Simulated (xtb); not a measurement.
xtb input (GFN2-xTB):

```bash
xtb mol.xyz --gfn 2 --sp --chrg -1 --uhf 0
```
mol.xyz:
```
11

C      1.72830850    -2.35905216     1.58732818
C      1.08629982    -1.36523260     0.94333449
C      0.49458917    -0.43818947     0.34466740
C     -0.18043151     0.51728861    -0.29106834
C     -0.71335768     1.47198747    -0.88565211
C     -1.94102360     2.01057711    -1.48720625
H      2.23250426    -3.15320510     1.04652753
H      1.76619538    -2.40186160     2.67088230
H     -1.79789622     2.24484746    -2.54928673
H     -2.80862498     1.33119335    -1.42202323
H     -2.23848675     2.95475209    -1.01452004
```

Output:

```
           -------------------------------------------------
          |                Calculation Setup                |
           -------------------------------------------------

           -------------------------------------------------
          |                 G F N 2 - x T B                 |
           -------------------------------------------------

        Reference                      10.1021/acs.jctc.8b01176
      * Hamiltonian:
        H0-scaling (s, p, d)           1.850000    2.230000    2.230000
        zeta-weighting                 0.500000
      * Dispersion:
        s8                             2.700000
        a1                             0.520000
        a2                             5.000000
        s9                             5.000000
      * Repulsion:
        kExp                           1.500000    1.000000
        rExp                           1.000000
      * Coulomb:
        alpha                          2.000000
        third order                    shell-resolved
        anisotropic                    true
        a3                             3.000000
        a5                             4.000000
        cn-shift                       1.200000
        cn-exp                         4.000000
        max-rad                        5.000000

          ...................................................
          :                      SETUP                      :
          :.................................................:
          :  # basis functions                  29          :
          :  # atomic orbitals                  29          :
          :  # shells                           17          :
          :  # electrons                        30          :
          :  max. iterations                   250          :
          :  Hamiltonian                  GFN2-xTB          :
          :  restarted?                      false          :
          :  GBSA solvation                  false          :
          :  PC potential                    false          :
          :  electronic temp.          300.0000000     K    :
          :  accuracy                    1.0000000          :
          :  -> integral cutoff          0.2500000E+02      :
          :  -> integral neglect         0.1000000E-07      :
          :  -> SCF convergence          0.1000000E-05 Eh   :
          :  -> wf. convergence          0.1000000E-03 e    :
          :  Broyden damping             0.4000000          :
          :  net charge                         -1          :
          :  unpaired electrons                  0          :
          ...................................................

 iter      E             dE          RMSdq      gap      omega  full diag
   1    -15.7289441 -0.157289E+02  0.605E+00    2.87       0.0  T
   2    -15.7596535 -0.307093E-01  0.348E+00    2.37       1.0  T
   3    -15.7430849  0.165685E-01  0.177E+00    2.71       1.0  T
   4    -15.7567006 -0.136157E-01  0.897E-01    2.41       1.0  T
   5    -15.7647064 -0.800573E-02  0.278E-01    2.43       1.0  T
   6    -15.7654741 -0.767774E-03  0.113E-01    2.44       1.0  T
   7    -15.7655468 -0.726261E-04  0.557E-02    2.46       1.0  T
   8    -15.7655803 -0.335510E-04  0.172E-02    2.45       1.8  T
   9    -15.7655809 -0.608064E-06  0.607E-03    2.45       5.0  T
  10    -15.7655814 -0.475224E-06  0.131E-03    2.45      22.9  T
  11    -15.7655814 -0.238944E-08  0.662E-04    2.45      45.6  T
  12    -15.7655814 -0.209699E-08  0.118E-04    2.45     255.6  T

   *** convergence criteria satisfied after 12 iterations ***

         #    Occupation            Energy/Eh            Energy/eV
      -------------------------------------------------------------
         1        2.0000           -0.4366016             -11.8805
       ...           ...                  ...                  ...
         9        2.0000           -0.2692353              -7.3263
        10        2.0000           -0.2490030              -6.7757
        11        2.0000           -0.2174750              -5.9178
        12        2.0000           -0.2116254              -5.7586
        13        2.0000           -0.1736290              -4.7247
        14        2.0000           -0.1424283              -3.8757
        15        2.0000           -0.0841728              -2.2905 (HOMO)
        16                          0.0058027               0.1579 (LUMO)
        17                          0.0240573               0.6546
        18                          0.1607125               4.3732
        19                          0.1692970               4.6068
        20                          0.2731017               7.4315
       ...                                ...                  ...
        29                          1.7231867              46.8903
      -------------------------------------------------------------
                  HL-Gap            0.0899755 Eh            2.4484 eV
             Fermi-level           -0.0391850 Eh           -1.0663 eV

 SCC (total)                   0 d,  0 h,  0 min,  0.007 sec
 SCC setup                      ...        0 min,  0.000 sec (  2.147%)
 Dispersion                     ...        0 min,  0.000 sec (  1.702%)
 classical contributions        ...        0 min,  0.000 sec (  0.490%)
 integral evaluation            ...        0 min,  0.001 sec ( 12.615%)
 iterations                     ...        0 min,  0.004 sec ( 54.274%)
 molecular gradient             ...        0 min,  0.002 sec ( 26.444%)
 printout                       ...        0 min,  0.000 sec (  2.096%)

         :::::::::::::::::::::::::::::::::::::::::::::::::::::
         ::                     SUMMARY                     ::
         :::::::::::::::::::::::::::::::::::::::::::::::::::::
         :: total energy             -15.404962072591 Eh    ::
         :: gradient norm              0.018981576451 Eh/a0 ::
         :: HOMO-LUMO gap              2.448358113087 eV    ::
         ::.................................................::
         :: SCC energy               -15.765616535435 Eh    ::
         :: -> isotropic ES            0.116663632040 Eh    ::
         :: -> anisotropic ES          0.022052979313 Eh    ::
         :: -> anisotropic XC          0.014872549633 Eh    ::
         :: -> dispersion             -0.006328463841 Eh    ::
         :: repulsion energy           0.360654462844 Eh    ::
         :: add. restraining           0.000000000000 Eh    ::
         :: total charge              -1.000000000000 e     ::
         :::::::::::::::::::::::::::::::::::::::::::::::::::::

           -------------------------------------------------
          |                Property Printout                |
           -------------------------------------------------

    * Orbital Energies and Occupations

         #    Occupation            Energy/Eh            Energy/eV
      -------------------------------------------------------------
         1        2.0000           -0.4366016             -11.8805
       ...           ...                  ...                  ...
         3        2.0000           -0.3743627             -10.1869
         4        2.0000           -0.3553129              -9.6686
         5        2.0000           -0.3284623              -8.9379
         6        2.0000           -0.3269753              -8.8975
         7        2.0000           -0.3246125              -8.8332
         8        2.0000           -0.2863821              -7.7929
         9        2.0000           -0.2692353              -7.3263
        10        2.0000           -0.2490030              -6.7757
        11        2.0000           -0.2174750              -5.9178
        12        2.0000           -0.2116254              -5.7586
        13        2.0000           -0.1736290              -4.7247
        14        2.0000           -0.1424283              -3.8757
        15        2.0000           -0.0841728              -2.2905 (HOMO)
        16                          0.0058027               0.1579 (LUMO)
        17                          0.0240573               0.6546
        18                          0.1607125               4.3732
        19                          0.1692970               4.6068
        20                          0.2731017               7.4315
        21                          0.3179378               8.6515
        22                          0.3472290               9.4486
        23                          0.3588669               9.7653
        24                          0.3811718              10.3722
        25                          0.4823918              13.1265
        26                          0.5198670              14.1463
       ...                                ...                  ...
        29                          1.7231867              46.8903
      -------------------------------------------------------------
                  HL-Gap            0.0899755 Eh            2.4484 eV
             Fermi-level           -0.0391850 Eh           -1.0663 eV

     #   Z          covCN         q      C6AA      α(0)
     1   6 C        2.832    -0.192    33.048     9.420
     2   6 C        1.962    -0.087    33.442     9.339
     3   6 C        1.963    -0.163    35.738     9.654
     4   6 C        1.963    -0.079    33.213     9.307
     5   6 C        1.960    -0.205    37.069     9.832
     6   6 C        3.749    -0.042    21.383     6.595
     7   1 H        0.925    -0.078     4.860     3.447
     8   1 H        0.925    -0.078     4.860     3.447
     9   1 H        0.924    -0.022     3.472     2.914
    10   1 H        0.923    -0.031     3.663     2.993
    11   1 H        0.924    -0.022     3.472     2.914

 Mol. C6AA /au·bohr⁶  :       1936.495377
 Mol. C8AA /au·bohr⁸  :      47333.356758
 Mol. α(0) /au        :         69.863773

Wiberg/Mayer (AO) data.
largest (>0.10) Wiberg bond orders for each atom

 ---------------------------------------------------------------------------
     #   Z sym  total        # sym  WBO       # sym  WBO       # sym  WBO
 ---------------------------------------------------------------------------
     1   6 C    3.797 --     2 C    1.568     7 H    0.957     8 H    0.957
                             3 C    0.120     5 C    0.117
     2   6 C    3.964 --     3 C    2.189     1 C    1.568     5 C    0.192
     3   6 C    3.926 --     2 C    2.189     4 C    1.447     1 C    0.120
     4   6 C    3.966 --     5 C    2.375     3 C    1.447
     5   6 C    3.808 --     4 C    2.375     6 C    1.025     2 C    0.192
                             1 C    0.117
     6   6 C    3.975 --     5 C    1.025    11 H    0.976     9 H    0.976
                            10 H    0.970
     7   1 H    0.986 --     1 C    0.957
     8   1 H    0.986 --     1 C    0.957
     9   1 H    0.995 --     6 C    0.976
    10   1 H    0.991 --     6 C    0.970
    11   1 H    0.995 --     6 C    0.976
 ---------------------------------------------------------------------------

Topologies differ in total number of bonds
Writing topology from bond orders to xtbtopo.mol

molecular dipole:
                 x           y           z       tot (Debye)
 q only:       -0.759       0.936      -0.651
   full:       -0.984       0.868      -0.684       3.762
molecular quadrupole (traceless):
                xx          xy          yy          xz          yz          zz
 q only:        1.990      13.765      -5.743      -9.253      12.178       3.753
  q+dip:        1.560       8.132      -4.361      -5.666       8.141       2.801
   full:        1.916       9.926      -5.583      -7.036      10.257       3.668

           -------------------------------------------------
          | TOTAL ENERGY              -15.404962072591 Eh   |
          | GRADIENT NORM               0.018981576451 Eh/α |
Note: The following floating-point exceptions are signalling: IEEE_UNDERFLOW_FLAG IEEE_DENORMAL
normal termination of xtb
          | HOMO-LUMO GAP               2.448358113087 eV   |
           -------------------------------------------------

------------------------------------------------------------------------
------------------------------------------------------------------------
 total:
 SCF:
```

It need not be the lowest isomer of its formula. Whether it binds its extra electron was not tested at this geometry.
